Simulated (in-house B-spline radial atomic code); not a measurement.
Whole-atom quantities along the 53-electron series, configuration [Kr] 4d10 4f7. Breit and QED terms are first order and not part of the total energy; the density at the nucleus is averaged over the nuclear charge. Computed with a radial B-spline atomic code at the basis-set limit: Dirac-Hartree-Fock, average of the configuration, finite nuclei.

```json
{"ion": "Fr34+", "Z": "87", "E/Z² (Eh)": "-3.1311", "Σ<r²> (bohr²)": "4.1389", "n(0)/Z³ (bohr⁻³)": "5.5156", "Lamb diamagnetic shielding (ppm)": "11853.7", "repulsion over attraction": "0.10486", "Breit energy (eV)": "805.21", "self-energy (eV)": "726.18", "vacuum polarisation (eV)": "-158.5", "Dirac less non-relativistic energy (Eh)": "-1826.16"}
{"ion": "Ra35+", "Z": "88", "E/Z² (Eh)": "-3.1474", "Σ<r²> (bohr²)": "3.9898", "n(0)/Z³ (bohr⁻³)": "5.7674", "Lamb diamagnetic shielding (ppm)": "12069.6", "repulsion over attraction": "0.10355", "Breit energy (eV)": "838.46", "self-energy (eV)": "761.64", "vacuum polarisation (eV)": "-168.82", "Dirac less non-relativistic energy (Eh)": "-1926.76"}
{"ion": "Ac36+", "Z": "89", "E/Z² (Eh)": "-3.1637", "Σ<r²> (bohr²)": "3.8485", "n(0)/Z³ (bohr⁻³)": "6.0767", "Lamb diamagnetic shielding (ppm)": "12289.3", "repulsion over attraction": "0.10226", "Breit energy (eV)": "872.79", "self-energy (eV)": "798.69", "vacuum polarisation (eV)": "-179.9", "Dirac less non-relativistic energy (Eh)": "-2032.27"}
{"ion": "Th37+", "Z": "90", "E/Z² (Eh)": "-3.1799", "Σ<r²> (bohr²)": "3.7145", "n(0)/Z³ (bohr⁻³)": "6.3086", "Lamb diamagnetic shielding (ppm)": "12511.6", "repulsion over attraction": "0.10098", "Breit energy (eV)": "908.15", "self-energy (eV)": "837.38", "vacuum polarisation (eV)": "-191.45", "Dirac less non-relativistic energy (Eh)": "-2142.08"}
{"ion": "Pa38+", "Z": "91", "E/Z² (Eh)": "-3.1963", "Σ<r²> (bohr²)": "3.5872", "n(0)/Z³ (bohr⁻³)": "6.6773", "Lamb diamagnetic shielding (ppm)": "12738.8", "repulsion over attraction": "0.099705", "Breit energy (eV)": "944.71", "self-energy (eV)": "877.84", "vacuum polarisation (eV)": "-204.06", "Dirac less non-relativistic energy (Eh)": "-2257.7"}
{"ion": "U39+", "Z": "92", "E/Z² (Eh)": "?", "Σ<r²> (bohr²)": "?", "n(0)/Z³ (bohr⁻³)": "?", "Lamb diamagnetic shielding (ppm)": "?", "repulsion over attraction": "?", "Breit energy (eV)": "?", "self-energy (eV)": "?", "vacuum polarisation (eV)": "?", "Dirac less non-relativistic energy (Eh)": "?"}
{"ion": "Np40+", "Z": "93", "E/Z² (Eh)": "-3.2292", "Σ<r²> (bohr²)": "3.3512", "n(0)/Z³ (bohr⁻³)": "7.3431", "Lamb diamagnetic shielding (ppm)": "13203.8", "repulsion over attraction": "0.0972", "Breit energy (eV)": "1021.23", "self-energy (eV)": "964.38", "vacuum polarisation (eV)": "-231.43", "Dirac less non-relativistic energy (Eh)": "-2504.21"}
{"ion": "Pu41+", "Z": "94", "E/Z² (Eh)": "?", "Σ<r²> (bohr²)": "?", "n(0)/Z³ (bohr⁻³)": "?", "Lamb diamagnetic shielding (ppm)": "?", "repulsion over attraction": "?", "Breit energy (eV)": "?", "self-energy (eV)": "?", "vacuum polarisation (eV)": "?", "Dirac less non-relativistic energy (Eh)": "?"}
{"ion": "Am42+", "Z": "95", "E/Z² (Eh)": "-3.2624", "Σ<r²> (bohr²)": "3.1372", "n(0)/Z³ (bohr⁻³)": "7.994", "Lamb diamagnetic shielding (ppm)": "13684.8", "repulsion over attraction": "0.094744", "Breit energy (eV)": "1102.57", "self-energy (eV)": "1059.1", "vacuum polarisation (eV)": "-262.16", "Dirac less non-relativistic energy (Eh)": "-2772.98"}
```

Task: Fill in the row of U39+.

Result: E/Z² (Eh): -3.2127; Σ<r²> (bohr²): 3.4663; n(0)/Z³ (bohr⁻³): 6.9081; Lamb diamagnetic shielding (ppm): 12968.3; repulsion over attraction: 0.098454; Breit energy (eV): 982.31; self-energy (eV): 920.1; vacuum polarisation (eV): -217.05; Dirac less non-relativistic energy (Eh): -2377.6.

Task: Fill in the row of Pu41+.

Result: E/Z² (Eh): -3.2457; Σ<r²> (bohr²): 3.2417; n(0)/Z³ (bohr⁻³): 7.6054; Lamb diamagnetic shielding (ppm): 13441.5; repulsion over attraction: 0.095971; Breit energy (eV): 1061.23; self-energy (eV): 1010.66; vacuum polarisation (eV): -246.14; Dirac less non-relativistic energy (Eh): -2635.26.

Task: With what power of Z does the column «self-energy (eV)» change over this range?

Result: A fit of the logarithm of its size against log Z from Z = 87 to 95 has slope 4.29. One-loop self-energy scales as Z⁴F(Zα), where F varies slowly.

Run times: 18 timed runs behind this took 0.08 to 0.98 s of wall time each (median 0.38 s), on one thread (processor not recorded).
